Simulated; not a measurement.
The numbers below are computed, except where a source is named.
Pr, configuration [Xe] 4f(up 2.25, down 0.75) 6s2 (fractional occupations, a model configuration).

Code: a radial shooting solver on a logarithmic mesh with Libxc functionals. Model: scalar-relativistic Kohn-Sham, PBE, spin-polarised, spherical densities, point nucleus.

Energy parts (eV):
| part | energy |
|---|---|
| total | -251360.91 |
| kinetic | 266979.72 |
| electron-nucleus | -609847.74 |
| Hartree | 97378.48 |
| exchange-correlation | -5871.37 |

Orbitals (lengths in bohr, moments of r in powers of bohr; <r^-3> diverges for s and p1/2; r(max) is where P^2 peaks):
orbital  occ.  eigenvalue (eV)  <r^-3>   r(max)   <1/r>
1s up       1        -41817.49       -  0.01541   64.70
1s down     1        -41817.49       -  0.01541   64.70
2s up       1        -6727.288       -  0.08725   14.93
2s down     1        -6727.286       -  0.08725   14.93
2p up       3        -6019.080    8483  0.07028   14.11
2p down     3        -6019.079    8483  0.07028   14.11
3s up       1        -1451.455       -   0.2491   5.431
3s down     1        -1451.094       -   0.2490   5.432
3p up       3        -1227.181    1713   0.2439   5.137
3p down     3        -1226.822    1713   0.2438   5.138
3d up       5        -912.4241   234.3   0.2005   4.874
3d down     5        -912.1463   234.4   0.2005   4.875
4s up       1        -288.9064       -   0.5790   2.266
4s down     1        -287.8768       -   0.5789   2.267
4p up       3        -215.6601   369.5   0.6045   2.088
4p down     3        -214.6176   369.6   0.6044   2.089
4d up       5        -110.9424   41.45   0.6357   1.820
4d down     5        -109.8840   41.46   0.6355   1.821
5s up       1         -39.3369       -    1.351  0.8780
5s down     1         -38.6313       -    1.355  0.8736
5p up       3         -21.7131   50.21    1.532  0.7408
5p down     3         -21.1681   49.25    1.538  0.7354
6s up       1          -3.4969       -    3.842  0.2795
6s down     1          -3.4204       -    3.884  0.2764
4f up    2.25          -1.6348   4.270   0.6920   1.184
4f down  0.75          -0.7364   4.148   0.6925   1.160

The highest occupied level is 4f down at -0.736 eV. The density falls to 0.001 e/bohr^3 at r = 5.40 bohr.

The calculation behind this needed 0.31 s of wall time on one thread (processor not recorded).
